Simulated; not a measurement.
Reaction (redistribution): `F[Si]O[SiH3]` + `FB1CN1` → `[SiH]O[SiH3]` + `FB1NC1F`

Isolated molecules relaxed with PBE0-D4/def2-TZVP; ΔE leaves out vibrations. CCSD(T)/CBS is the MP2 limit (def2-TZVPP, def2-QZVPP) plus CCSD(T) − MP2 in def2-TZVPP, frozen cores. Functionals use def2-TZVPP. B3LYP here is the variant with VWN-RPA as its local correlation; programs differ in this. One conformer a species, not always the lowest.

CCSD(T)/CBS gives +63.8 kcal/mol.

Task: Another level gave +63.2 kcal/mol. Which?
A. PBE0-D4/def2-TZVPP
B. BHLYP/def2-TZVPP
C. B3LYP/def2-TZVPP
D. PBE/def2-TZVPP

Result: B. BHLYP 63.2, PBE0-D4 60.7, PBE 59.7, B3LYP 62.1 kcal/mol.

Largest T1 diagnostic among the species: 0.014.

At CCSD(T), def2-SVP lies −7.4 kcal/mol from the extrapolated value and def2-TZVPP −1.3 kcal/mol. Leaving LDA and LC-ωPBE aside and taking each functional with its dispersion term where it has one, the values, not all of them listed here, spread over 4.6 kcal/mol, from revPBE-D4 to B2PLYP.

CCSD(T)/CBS has its own doubt, a few kJ/mol and more with outer-core shells, so smaller differences from it don't rank the levels.

Wall-clock times of runs on species here (7 atoms): revPBE-D4/def2-TZVPP single point (4 runs), 1.4 to 1.9 s each; PBE0-D4/def2-TZVP vibrational analysis (4 runs), 56 to 89 s each. They ran on 2 threads of Arm Neoverse V1 or Arm Neoverse V2 (where recorded). Some hosts were shared, and the program was a development build.
